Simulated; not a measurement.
The same group exchange along the group O, S, Se.

Isolated molecules relaxed with PBE0-D4/def2-TZVP; ΔE leaves out vibrations. CCSD(T)/CBS adds triple-zeta CCSD(T) − MP2 to the extrapolated MP2 energy (def2 sets, frozen cores). This one scheme is used for every species. DFT in def2-TZVPP. For Br, Se outer-core shells are correlated without core-valence functions, which leaves a few kJ/mol of doubt a bond. Scalar relativity is left out up to krypton. Each species was taken in one conformer, which may not be the lowest.

| reaction | ωB97M-V (kJ/mol) | HF/CBS(def2) (kJ/mol) | B2PLYP (kJ/mol) | MP2/CBS(def2) (kJ/mol) | CCSD(T)/CBS(def2) (kJ/mol) |
| --- | --- | --- | --- | --- | --- |
| `BO[SiH2]C` + `[SiH3]Br` → `C[SiH2][SiH2]Br` + `BO` | 89 | 118 | 93 | 92 | 86 |
| `BS[SiH2]C` + `[SiH3]Br` → `C[SiH2][SiH2]Br` + `BS` | 53 | 61 | 52 | 61 | 51 |
| `B[Se][SiH2]C` + `[SiH3]Br` → `C[SiH2][SiH2]Br` + `B[SeH]` | 59 | 66 | 58 | 70 | 59 |

Largest T1 diagnostic: 0.015, for `BS`.

Wall times of runs on species here: CCSD(T)/def2-TZVPP single point (8 runs), 1.5 s to 3.9 min each. They ran on 2 to 4 threads of various AMD EPYC, Arm Neoverse and Intel Xeon processors (where recorded). Some shared hosts; development build.
